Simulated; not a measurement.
Ra IV, configuration [Hg] 6p5 (the NIST ground configuration).

All-electron calculation, Dirac Kohn-Sham, LDA (Slater exchange, VWN5 correlation), spin-unpolarised, spherical densities, finite nucleus; open shells fill j = l - 1/2 first; Fermi nuclear charge, rms radius 5.7211 fm. Program: a radial shooting solver on a logarithmic mesh with Libxc functionals.

Energy parts (Ry):
part                        energy
total                  -50048.2864
kinetic                 59866.3217
electron-nucleus      -127804.4135
Hartree                 18745.5822
exchange-correlation     -855.7767

Orbitals (lengths in bohr, moments of r in powers of bohr; <r^-3> diverges for s and p1/2; r(90%) holds 90 % of the orbital's charge):
orbital	occ.	eigenvalue (Ry)	<1/r>	<r^4>	r(90%)	<r^-3>
1s1/2	2	-7632.594	113.3	2.483e-07	0.0269	-
2s1/2	2	-1402.982	28.39	0.00003444	0.0954	-
2p1/2	2	-1352.374	28.38	0.00001990	0.0829	-
2p3/2	4	-1126.603	21.64	0.00003511	0.0957	30060
3s1/2	2	-349.2798	10.37	0.001230	0.232	-
3p1/2	2	-326.0063	10.29	0.001050	0.224	-
3p3/2	4	-274.6259	8.519	0.001590	0.248	7311
3d3/2	4	-236.6159	8.425	0.001019	0.223	1295
3d5/2	6	-225.9503	8.051	0.001151	0.229	1022
4s1/2	2	-86.95354	4.438	0.02572	0.493	-
4p1/2	2	-76.57371	4.332	0.02647	0.498	-
4p3/2	4	-63.47368	3.717	0.03896	0.548	1878
4d3/2	4	-46.61756	3.533	0.04226	0.561	308.5
4d5/2	6	-44.18298	3.401	0.04717	0.577	237.0
4f5/2	6	-22.09383	3.112	0.05617	0.602	56.34
4f7/2	8	-21.48839	3.063	0.05936	0.610	53.00
5s1/2	2	-19.51356	1.931	0.5077	1.04	-
5p1/2	2	-15.63370	1.818	0.6310	1.10	-
5p3/2	4	-12.73644	1.592	0.9473	1.21	412.6
5d3/2	4	-7.08470	1.355	1.823	1.43	53.18
5d5/2	6	-6.67282	1.307	2.069	1.48	40.23
6s1/2	2	-4.27959	0.7996	13.10	2.34	-
6p1/2	2	-3.21404	0.7054	21.27	2.65	-
6p3/2	3	-2.75073	0.6229	32.49	2.94	65.10

The highest occupied level is 6p3/2 at -37.426 eV. The density falls to 0.001 e/bohr^3 at r = 3.72 bohr. Summed over all electrons, <r^2> = 50.87 bohr^2, which gives a Langevin (diamagnetic) susceptibility term of -40.3 x 10^-6 cm^3/mol. For comparison, the ionisation energy in NIST's Atomic Spectra Database is 41 eV (theoretical). In exact Kohn-Sham theory the highest level is minus the ionisation energy, but local and semilocal functionals leave it too shallow, through self-interaction and a potential that decays too fast; potentials with the right tail come closer.

Beside tabulated values, note that spin-unpolarised runs miss the spin-polarisation part of the exchange energy of open shells.

Timing: the calculation behind this took 0.22 s of wall time on one thread (processor not recorded).
